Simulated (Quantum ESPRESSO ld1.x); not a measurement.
Values are calculated unless marked as measured or tabulated.
The californium ion Cf+, 97 electrons, occupied as [Xe] 4f14 5d10 5f10 6s1.75 6p6 7s1 6f0.25 (fractional occupations, a model configuration).

Level of theory: scalar-relativistic Kohn-Sham, LDA (Slater exchange, Perdew-Wang correlation), spin-polarised, spherical densities, point nucleus; open shells are filled with parallel spins first (ld1.x of Quantum ESPRESSO 7.5).

Energy parts (eV):
| part | energy |
|---|---|
| total | -896043.9 |
| kinetic | 1088010.8 |
| electron-nucleus | -2299672.0 |
| Hartree | 329612.4 |
| exchange-correlation | -13995.1 |

Orbitals (lengths in bohr, moments of r in powers of bohr):
| orbital | occ. | eigenvalue (eV) | <r^2> |
|---|---|---|---|
| 1s up | 1 | -135746 | 0.0002172 |
| 1s down | 1 | -135746 | 0.0002172 |
| 2s up | 1 | -26022.4 | 0.003219 |
| 2s down | 1 | -26022.4 | 0.003219 |
| 2p up | 3 | -21070.6 | 0.002993 |
| 2p down | 3 | -21070.5 | 0.002993 |
| 3s up | 1 | -6706.60 | 0.02066 |
| 3s down | 1 | -6706.09 | 0.02066 |
| 3p up | 3 | -5353.99 | 0.02280 |
| 3p down | 3 | -5353.45 | 0.02280 |
| 3d up | 5 | -4301.34 | 0.01909 |
| 3d down | 5 | -4300.89 | 0.01909 |
| 4s up | 1 | -1775.61 | 0.09408 |
| 4s down | 1 | -1775.22 | 0.09409 |
| 4p up | 3 | -1335.46 | 0.1121 |
| 4p down | 3 | -1335.09 | 0.1121 |
| 4d up | 5 | -935.076 | 0.1213 |
| 4d down | 5 | -934.668 | 0.1213 |
| 4f up | 7 | -524.735 | 0.1160 |
| 4f down | 7 | -524.182 | 0.1159 |
| 5s up | 1 | -412.463 | 0.3874 |
| 5s down | 1 | -410.843 | 0.3864 |
| 5p up | 3 | -272.127 | 0.4999 |
| 5p down | 3 | -270.122 | 0.4985 |
| 5d up | 5 | -136.585 | 0.6800 |
| 5d down | 5 | -134.266 | 0.6783 |
| 6s up | 1 | -66.6300 | 1.875 |
| 6s down | 0.75 | -64.4283 | 1.894 |
| 6p up | 3 | -33.9633 | 3.029 |
| 6p down | 3 | -32.2690 | 3.082 |
| 5f up | 7 | -14.2619 | 1.698 |
| 5f down | 3 | -11.9716 | 1.777 |
| 7s up | 1 | -11.2268 | 12.99 |
| 7s down | 0 | -10.2161 | 13.57 |
| 6f up | 0.25 | -1.8156 | 126.5 |
| 6f down | 0 | -1.6619 | 145.7 |

The highest occupied level is 6f up at -1.816 eV. The configuration is held as typed, so some empty levels lie below it. The density falls to 0.001 e/bohr^3 at r = 4.35 bohr.

Cost: the run behind this took 1.3 s of wall time on one thread (processor not recorded).
